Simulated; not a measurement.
Reactions of `ClC[SiH2]Cl`.

Program: an electronic-structure code. Geometries: PBE0-D4/def2-TZVP. ΔE: electronic, gas phase. CCSD(T)/CBS is the MP2 limit (def2-TZVPP, def2-QZVPP) plus CCSD(T) − MP2 in def2-TZVPP, frozen cores. This one scheme is used for every species. Functionals use def2-TZVPP. For Ge, Se outer-core shells are correlated without core-valence functions, which leaves a few kJ/mol of doubt a bond. Scalar relativity is left out up to krypton. Each species was taken in one conformer, which may not be the lowest. Close contacts that the SMILES don't draw, and that count in the energies: Cl···Al 2.60 Å in `O[B]([AlH2])CCl`.

```tsv
reaction	CCSD(T)/CBS(def2) (eV)
`ClC[SiH2]Cl` + `NCN[SiH2]N` → `N[SiH](Cl)CCl` + `NCN[SiH3]`	-0.03
`ClC[SiH2]Cl` + `[SH][GeH2][Cl]` → `Cl[SiH2][S][GeH2][Cl]` + `CCl`	?
`ClC[SiH2]Cl` + `CCCCl` → `CCC(Cl)CCl` + `[SiH3]Cl`	0.21
`ClC[SiH2]Cl` + `N[SiH](O)O` → `O[SiH](O)N[SiH2]Cl` + `CCl`	-0.79
`ClC[SiH2]Cl` + BH₃ → `BC[SiH2]Cl` + HCl	-1.03
`ClC[SiH2]Cl` + H₂Se → `ClC[SiH2][SeH]` + HCl	?
`ClC[SiH2]Cl` + `O[BH][AlH2]` → `O[B]([AlH2])CCl` + `[SiH3]Cl`	-0.33
`ClC[SiH2]Cl` + `C[SiH2]C` → `C[SiH2]C[SiH2]Cl` + `CCl`	-0.16
`ClC[SiH2]Cl` + `C#N` → `N#C[SiH2]Cl` + `CCl`	-0.36
`ClC[SiH2]Cl` + `[NH2][GeH2][Cl]` → `Cl[SiH2][NH][GeH2][Cl]` + `CCl`	?
```

Fill in the missing values. (An estimate is asked.)

The program gave: `ClC[SiH2]Cl` + `[SH][GeH2][Cl]` → `Cl[SiH2][S][GeH2][Cl]` + `CCl`: -0.75 eV; `ClC[SiH2]Cl` + H₂Se → `ClC[SiH2][SeH]` + HCl: +0.34 eV; `ClC[SiH2]Cl` + `[NH2][GeH2][Cl]` → `Cl[SiH2][NH][GeH2][Cl]` + `CCl`: -0.76 eV.

Largest T1 diagnostic: 0.014, for `C#N`.

Wall-clock times of runs on species here (2 to 14 atoms): PBE0-D4/def2-TZVPP single point (25 runs), 0.2 to 19 s each on 2 to 4 threads, plus one NVIDIA H100 GPU for 5 of the runs; PBE0-D4/def2-TZVP vibrational analysis (16 runs), 1.5 s to 4 min each on 2 to 4 threads. They ran on various AMD EPYC, Arm Neoverse and Intel Xeon processors (where recorded). Some hosts and some GPUs were shared, and the program was a development build.
